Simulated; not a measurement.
Input (B3LYP-D3(BJ)/def2-TZVP):

Input:
```yaml
crystal:
  periodic: [false, false, false]
  atoms:
    - {symbol: Os, position_ang: [-0.03081271, -0.01506554, -0.88689814]}
    - {symbol: O, position_ang: [0.02014168, 0.00751197, 0.86471695]}
basis:
  gaussian:
    orbitals: def2-TZVP
hamiltonian:
  xc: b3lyp
  dispersion: d3bj
magnetization: {spin_polarized: true, initial_magnetization: 4}
relax: {f_tol: 0.002, max_steps: 150}
```

Output:

```
Functional definition: B3LYP
integrals: 0.01 GiB planned
550 factors; their error is unknown
mean field: 0.20 GiB planned
mean field evaluation 1: about -4506.3295 eV, gradient 4.4e1 eV
mean field evaluation 2: about -4352.4272 eV, gradient 1.6e2 eV
mean field evaluation 4: about -4513.0492 eV, gradient 1.1e1 eV
mean field evaluation 8: about -4513.5601 eV, gradient 1.7e-1 eV
mean field evaluation 16: about -4513.5772 eV, gradient 1.2e-3 eV
mean field evaluation 32: about -4513.5772 eV, gradient 1.0e-5 eV
mean field -4513.60608452 eV, -165.8719641742 hartree, gradient 8.9e-7 eV, S^2 6.020111; 5 other end points of the search recorded, 0 dependent functions left out
the calculation of the forces begins
reference -4513.60625534 eV, -165.8719704515 hartree; 14, 10 occupied and 57, 61 virtual orbitals, 550 factors
relax step   1: F+E_penalty+E_count = -4513.64532334 eV  Δ(F+E_penalty+E_count) = +0.000e0 eV  max|allowed force component| = 8.176e-1 eV/Å  Δτ_max = 0.0000 Å  (204 SCF iters, accepted)
these checks for a lower state are left out or cut short: starts, cluster_reference, orbital_swaps, neighbouring_geometries, increment
integrals: 0.01 GiB planned
550 factors; their error is unknown
mean field: 0.20 GiB planned
mean field evaluation 64: about -4513.6134 eV, gradient 4.2e-4 eV
mean field -4513.61340756 eV, -165.8722332907 hartree, gradient 8.5e-6 eV, S^2 6.019376; 1 other end points of the search recorded, 0 dependent functions left out
the calculation of the forces begins
reference -4513.61357839 eV, -165.8722395685 hartree; 14, 10 occupied and 57, 61 virtual orbitals, 550 factors
relax step   2: F+E_penalty+E_count = -4513.65264208 eV  Δ(F+E_penalty+E_count) = -7.319e-3 eV  max|allowed force component| = 9.580e-2 eV/Å  Δτ_max = 0.0079 Å  (126 SCF iters, accepted)
these checks for a lower state are left out or cut short: starts, cluster_reference, orbital_swaps, neighbouring_geometries, increment
integrals: 0.01 GiB planned
550 factors; their error is unknown
mean field: 0.20 GiB planned
mean field evaluation 96: about -4513.5922 eV, gradient 7.9e-6 eV
mean field -4513.61350401 eV, -165.8722368353 hartree, gradient 8.1e-6 eV, S^2 6.019283; 1 other end points of the search recorded, 0 dependent functions left out
the calculation of the forces begins
reference -4513.61367484 eV, -165.8722431133 hartree; 14, 10 occupied and 57, 61 virtual orbitals, 550 factors
relax step   3: F+E_penalty+E_count = -4513.65273812 eV  Δ(F+E_penalty+E_count) = -9.604e-5 eV  max|allowed force component| = 2.108e-3 eV/Å  Δτ_max = 0.0010 Å  (121 SCF iters, accepted)
these checks for a lower state are left out or cut short: starts, cluster_reference, orbital_swaps, neighbouring_geometries, increment
integrals: 0.01 GiB planned
550 factors; their error is unknown
mean field: 0.20 GiB planned
mean field -4513.61350404 eV, -165.8722368363 hartree, gradient 5.2e-6 eV, S^2 6.019286; 1 other end points of the search recorded, 0 dependent functions left out
the calculation of the forces begins
reference -4513.61367487 eV, -165.8722431144 hartree; 14, 10 occupied and 57, 61 virtual orbitals, 550 factors
relax step   4: F+E_penalty+E_count = -4513.65273816 eV  Δ(F+E_penalty+E_count) = -4.066e-8 eV  max|allowed force component| = 7.328e-4 eV/Å  Δτ_max = 0.0000 Å  (94 SCF iters, accepted)
integrals: 0.01 GiB planned
550 factors; their error is unknown
mean field: 0.20 GiB planned
mean field evaluation 128: about -4513.5761 eV, gradient 1.4e-1 eV
mean field -4513.61350404 eV, -165.8722368363 hartree, gradient 5.2e-6 eV, S^2 6.019286; 4 other end points of the search recorded, 0 dependent functions left out
the calculation of the forces begins
reference -4513.61367487 eV, -165.8722431144 hartree; 14, 10 occupied and 57, 61 virtual orbitals, 550 factors
Total energy: -4513.65290899 eV, -165.8736849415 hartree
Atom 0 at    -0.030554    -0.014951    -0.877993 Å, force     0.000021     0.000009     0.000733 eV/Å
Atom 1 at     0.019883     0.007397     0.855811 Å, force    -0.000021    -0.000009    -0.000733 eV/Å
Dipole moment:    -0.018225    -0.008076    -0.626522 e Å
```

The spin state was set by rule; other spins were not relaxed.
